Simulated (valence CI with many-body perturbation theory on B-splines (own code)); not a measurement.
**E1 line list for Ds²⁹⁺**

Calculated by relativistic CI+MBPT: three valence electrons over a frozen Dirac-Fock core [Xe] 4f14 5d10, a basis of 7 s, 7 p, 7 d, 7 f, 4 g, 2 h functions for each j, with the one-electron correlation potential Σ1 (screened to all orders), the two-electron term Σ2, the three-electron term Σ3, Breit, model QED; selected single and double excitations, second order for the rest, scaled by the run's own slope (own B-spline code, finite nucleus).

No measured spectrum was set against this ion. As an estimate, large intervals hold to a few tenths of a per cent, small ones and those within an open d or f shell to about a per cent. Excitations out of the core, of the other parity, are not computed and may begin above about 154 eV (a cautious bound); beyond it only levels of the ground parity were kept, without lifetimes. The start configuration was taken from a lighter ion of the sequence.

Lines 51 to 100 of 569 in falling wavelength, among levels below 1239600 cm⁻¹, chosen from the strongest by gf and those to the six lowest levels. Wavelengths and rates use the calculated energies. Electric multipoles are in the length gauge, E1 and E2 with the static RPA response of the core. Weak lines are less certain than strong ones. Lines between different terms over intervals too small for the method are left out, as are lines whose strength nearly cancels. The highest levels of a list are the least certain.

Levels are named by their leading jj configuration (3d3/2^4 stands for four electrons in 3d with j = 3/2), which in mixed levels can hold well under half, so a name can repeat and another be missing. Letters in brackets count levels of one name in rising energy.

```
λ vac (nm)                           Upper                        Lower   A (s⁻¹)  S (a.u.) with core polarisation  S without
     27.87   (5f5/2 5f7/2 6p1/2) J=7/2 [a]   (5f5/2 5f7/2 6s) J=5/2 [b]  5.20e+08                         4.44e-02   6.58e-02
     27.87   (5f5/2 6p1/2 6p3/2) J=5/2 [b]   (5f5/2 6s 6p3/2) J=3/2 [b]  7.76e+08                         4.97e-02   7.66e-02
     27.86  (5f5/2 5f7/2 6p1/2) J=11/2 [a]      (5f5/2 5f7/2 6s) J=13/2  1.76e+08                         2.26e-02   3.34e-02
     27.73      (5f5/2 6s 6p1/2) J=5/2 [a]    (5f5/2 5f7/2^2) J=5/2 [b]  2.35e+08                         1.49e-02   2.22e-02
     27.72   (5f5/2 5f7/2 6p1/2) J=3/2 [a]       (5f5/2 5f7/2 6s) J=1/2  9.59e+08                         4.03e-02   5.97e-02
     27.55   (5f5/2 5f7/2 6p1/2) J=5/2 [a]   (5f5/2 5f7/2 6s) J=3/2 [a]  3.86e+08                         2.39e-02   3.52e-02
     27.45   (5f5/2 6p1/2 6p3/2) J=5/2 [b]   (5f5/2 6s 6p3/2) J=7/2 [b]  2.68e+08                         1.64e-02   2.51e-02
     27.40       (5f5/2 6p1/2 6p3/2) J=9/2   (5f5/2 6s 6p3/2) J=7/2 [b]  4.80e+09                         4.87e-01   7.42e-01
     27.20          (5f5/2 6s 6p1/2) J=7/2           (5f5/2 6s^2) J=5/2  4.30e+09                         3.42e-01   5.08e-01
     27.14       (5f5/2 5f7/2 6p1/2) J=1/2       (5f5/2 5f7/2 6s) J=1/2  1.83e+09                         3.62e-02   5.35e-02
     27.08   (5f5/2 5f7/2 6p1/2) J=9/2 [a]   (5f5/2 5f7/2 6s) J=7/2 [b]  1.91e+09                         1.87e-01   2.76e-01
     27.08   (5f5/2 6p1/2 6p3/2) J=3/2 [a]   (5f5/2 6s 6p3/2) J=5/2 [b]  2.54e+09                         9.95e-02   1.49e-01
     27.05   (5f5/2 6p1/2 6p3/2) J=3/2 [b]   (5f5/2 6s 6p3/2) J=3/2 [b]  3.71e+09                         1.45e-01   2.22e-01
     26.94   (5f5/2 6p1/2 6p3/2) J=7/2 [b]   (5f5/2 6s 6p3/2) J=7/2 [b]  3.15e+09                         2.43e-01   3.68e-01
     26.89           (5f5/2^2 6p1/2) J=9/2           (5f5/2^2 6s) J=9/2  6.09e+09                         5.85e-01   8.64e-01
     26.77  (5f5/2 5f7/2 6p1/2) J=11/2 [a]   (5f5/2 5f7/2 6s) J=9/2 [b]  2.90e+09                         3.29e-01   4.85e-01
     26.75   (5f5/2 5f7/2 6p1/2) J=7/2 [b]   (5f5/2 5f7/2 6s) J=5/2 [b]  2.75e+08                         2.08e-02   3.03e-02
     26.74          (5f5/2 6s 6p1/2) J=3/2           (5f5/2 6s^2) J=5/2  4.37e+09                         1.65e-01   2.45e-01
     26.65      (5f5/2 6s 6p1/2) J=5/2 [b]           (5f5/2 6s^2) J=5/2  4.54e+09                         2.54e-01   3.79e-01
     26.64   (5f5/2 6p1/2 6p3/2) J=5/2 [b]   (5f5/2 6s 6p3/2) J=5/2 [b]  3.75e+09                         2.10e-01   3.20e-01
     26.52   (5f5/2 5f7/2 6p1/2) J=7/2 [a]   (5f5/2 5f7/2 6s) J=5/2 [a]  3.95e+09                         2.91e-01   4.29e-01
     26.50       (5f5/2 6p1/2 6p3/2) J=1/2   (5f5/2 6s 6p3/2) J=3/2 [b]  6.14e+09                         1.13e-01   1.72e-01
     26.50   (5f5/2 5f7/2 6p1/2) J=5/2 [a]   (5f5/2 5f7/2 6s) J=7/2 [b]  3.44e+09                         1.89e-01   2.80e-01
     26.48           (5f5/2^2 6p1/2) J=5/2           (5f5/2^2 6s) J=5/2  6.89e+09                         3.79e-01   5.59e-01
     26.46       (5f5/2 5f7/2 6p1/2) J=1/2   (5f5/2 5f7/2 6s) J=3/2 [b]  8.84e+09                         1.62e-01   2.39e-01
     26.45   (5f5/2 5f7/2 6p1/2) J=7/2 [a]   (5f5/2 5f7/2 6s) J=9/2 [b]  3.65e+09                         2.67e-01   3.95e-01
     26.42          (5f7/2^2 6p1/2) J=11/2          (5f7/2^2 6s) J=11/2  4.82e+09                         5.26e-01   7.79e-01
     26.39           (5f7/2^2 6p1/2) J=7/2           (5f7/2^2 6s) J=7/2  3.86e+09                         2.80e-01   4.13e-01
     26.37      (5f5/2 5f7/2 6p1/2) J=13/2  (5f5/2 5f7/2 6s) J=11/2 [b]  8.59e+09                         1.09e+00   1.60e+00
     26.34   (5f5/2 5f7/2 6p1/2) J=5/2 [b]   (5f5/2 5f7/2 6s) J=3/2 [b]  2.57e+09                         1.39e-01   2.04e-01
     26.25           (5f7/2^2 6p1/2) J=3/2           (5f7/2^2 6s) J=3/2  2.63e+09                         9.38e-02   1.38e-01
     26.24           (5f5/2^2 6p1/2) J=9/2           (5f5/2^2 6s) J=7/2  9.32e+09                         8.31e-01   1.22e+00
     26.23   (5f5/2 5f7/2 6p1/2) J=5/2 [a]   (5f5/2 5f7/2 6s) J=5/2 [a]  3.95e+09                         2.11e-01   3.11e-01
     26.21   (5f5/2 5f7/2 6p1/2) J=3/2 [a]   (5f5/2 5f7/2 6s) J=5/2 [b]  1.02e+10                         3.62e-01   5.36e-01
     26.20   (5f5/2 5f7/2 6p1/2) J=3/2 [a]   (5f5/2 5f7/2 6s) J=3/2 [a]  3.71e+09                         1.32e-01   1.94e-01
     26.20          (5f7/2 6s 6p1/2) J=9/2           (5f7/2 6s^2) J=7/2  6.08e+09                         5.39e-01   8.02e-01
     26.18   (5f5/2 5f7/2 6p1/2) J=9/2 [a]   (5f5/2 5f7/2 6s) J=7/2 [a]  7.81e+08                         6.92e-02   1.02e-01
     26.07   (5f5/2 5f7/2 6p1/2) J=9/2 [b]   (5f5/2 5f7/2 6s) J=7/2 [b]  4.21e+09                         3.68e-01   5.42e-01
     26.05  (5f5/2 5f7/2 6p1/2) J=11/2 [a]   (5f5/2 5f7/2 6s) J=9/2 [a]  5.73e+09                         6.00e-01   8.82e-01
     26.04   (5f5/2 5f7/2 6p1/2) J=3/2 [b]       (5f5/2 5f7/2 6s) J=1/2  5.49e+09                         1.91e-01   2.82e-01
     26.04   (5f5/2 6p1/2 6p3/2) J=7/2 [a]       (5f5/2 6s 6p3/2) J=9/2  7.98e+08                         5.56e-02   8.36e-02
     26.03           (5f7/2^2 6p1/2) J=5/2           (5f7/2^2 6s) J=3/2  8.64e+09                         4.51e-01   6.66e-01
     26.03           (5f5/2^2 6p1/2) J=1/2           (5f5/2^2 6s) J=1/2  1.58e+10                         2.74e-01   4.05e-01
     26.01   (5f5/2 5f7/2 6p1/2) J=9/2 [a]   (5f5/2 5f7/2 6s) J=9/2 [a]  5.48e+09                         4.77e-01   7.04e-01
     26.00           (5f5/2^2 6p1/2) J=5/2           (5f5/2^2 6s) J=3/2  9.04e+09                         4.71e-01   6.95e-01
     25.97          (5f5/2 6s 6p1/2) J=7/2    (5f5/2 5f7/2^2) J=5/2 [b]  2.71e+09                         1.88e-01   2.79e-01
     25.96           (5f7/2^2 6p1/2) J=9/2           (5f7/2^2 6s) J=7/2  9.32e+09                         8.05e-01   1.19e+00
     25.96  (5f5/2 5f7/2 6p1/2) J=11/2 [b]  (5f5/2 5f7/2 6s) J=11/2 [b]  5.24e+09                         5.43e-01   8.03e-01
     25.91          (5f7/2^2 6p1/2) J=13/2          (5f7/2^2 6s) J=11/2  9.18e+09                         1.10e+00   1.62e+00
     25.91   (5f5/2 5f7/2 6p1/2) J=7/2 [a]   (5f5/2 5f7/2 6s) J=7/2 [a]  5.82e+09                         4.00e-01   5.90e-01
```

The calculation behind this took 95 s of wall time on one thread of Intel Xeon at 2.3 GHz. The host was shared, so the time is rough.
